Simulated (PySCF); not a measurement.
In(H)2(Cl)(OH2) (ClH₄InO), SMILES O.[InH2][Cl] (of its parts, which are bonded in the computed structure), neutral, multiplicity 1. Geometry optimised at PBE-D3(BJ)/def2-SVP. The def2 effective core potentials stand for the cores of In; spin–orbit coupling is left out.

Method: PBE-D3(BJ)/def2-SVP run with PySCF 2.14.0.

Harmonic wavenumbers (cm⁻¹): 160, 251, 286, 303, 324, 389, 531, 556, 574, 763, 1576, 1754, 1787, 3365, 3717. Rotational constants (GHz): 5.343, 2.906, 1.969; symmetry number 1.

Problem. Work out the zero-point energy and the ideal-gas rigid-rotor harmonic-oscillator thermochemistry at 298.15 K and 1 atm.

Solution. ZPE = ½ Σ hcν = ½ × 16336 cm⁻¹ = 97.71 kJ/mol. H − E(el) = 116.38 kJ/mol. Entropy in J/(mol K): translation 172.82, rotation 111.94, vibration 47.42, total 332.19. G − E(el) = 17.34 kJ/mol. Cp = 93.36 J/(mol K).
